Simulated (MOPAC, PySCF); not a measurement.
C₂H₂ClF, SMILES `C=C(F)Cl`, neutral singlet in the gas phase. 

Cartesian coordinates (Å):
```xyz
6

C     -0.7405     0.0052    -0.1923
C      0.5255     0.0660     0.1685
F      1.0413     1.1106     0.7980
Cl     1.6925    -1.1533    -0.0992
H     -1.3965     0.8361     0.0279
H     -1.1223    -0.8647    -0.7029
```
Charge 0, multiplicity 1.

All levels are single points at this geometry (PBE0-D4/def2-TZVP); Pople sets use spherical d functions. Orbital energies aren't observables, and empty levels follow the basis.

SVWN5/6-31G* in PySCF gives HOMO (eV) = -6.25.

Question: Estimate the HOMO (eV) from each of these levels: PBE0-D4/def2-TZVP in PySCF; B3LYP/3-21G in PySCF; B3LYP/6-311+G** in PySCF; B3LYP/6-31G* in PySCF; BP86/6-31G* in PySCF; HF/6-31G* in PySCF; HF/STO-3G in PySCF; PM3 in MOPAC.

Answer: 
```csv
level,HOMO (eV)
PBE0-D4/def2-TZVP in PySCF,-7.66
B3LYP/3-21G in PySCF,-7.25
B3LYP/6-311+G** in PySCF,-7.52
B3LYP/6-31G* in PySCF,-7.14
BP86/6-31G* in PySCF,-6.21
HF/6-31G* in PySCF,-10.28
HF/STO-3G in PySCF,-8.73
PM3 in MOPAC,-10.20
```
